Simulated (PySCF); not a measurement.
C₃HBr₂Cl, SMILES C(Br)(=C=CCl)Br. Atoms are numbered in the order given.

```xyz
7

Cl     3.5966     0.3827     0.0000
C      2.3274    -0.7888     0.0000
C      1.0574    -0.4765     0.0000
C     -0.2109    -0.1747     0.0000
Br    -1.1838     0.0566    -1.5957
Br    -1.1838     0.0566     1.5957
H      2.6807    -1.8251     0.0000
```

Geometry optimised at PBE0-D3(BJ)/def2-SVP. This is a generated structure with no PubChem entry under its InChIKey; it may be hypothetical.

Level of theory: HF/def2-TZVP (PySCF).

ESP charges are fitted to the potential on shells at 1.4 to 2.0 van der Waals radii. Atomic charges (e):

```tsv
atom	Mulliken	Löwdin	IAO	ESP fit	meta-Löwdin
Cl1	-0.06	0.37	-0.01	0.00	-0.03
C2	-0.08	-0.42	-0.14	-0.37	-0.09
C3	0.22	-0.14	-0.01	0.24	-0.01
C4	-0.23	-0.68	-0.17	-0.17	-0.08
Br5	-0.01	0.37	0.07	0.02	0.03
Br6	-0.01	0.37	0.07	0.02	0.03
H7	0.18	0.14	0.19	0.27	0.15
```

Computed Mayer and Wiberg (Löwdin basis) orders of the bonds:
```tsv
bond	Mayer	Wiberg
Cl1–C2	1.12	1.69
C2–C3	1.86	2.08
C3–C4	1.60	2.06
C4–Br5	1.18	1.59
C4–Br6	1.18	1.59
C2–H7	0.94	0.86
```
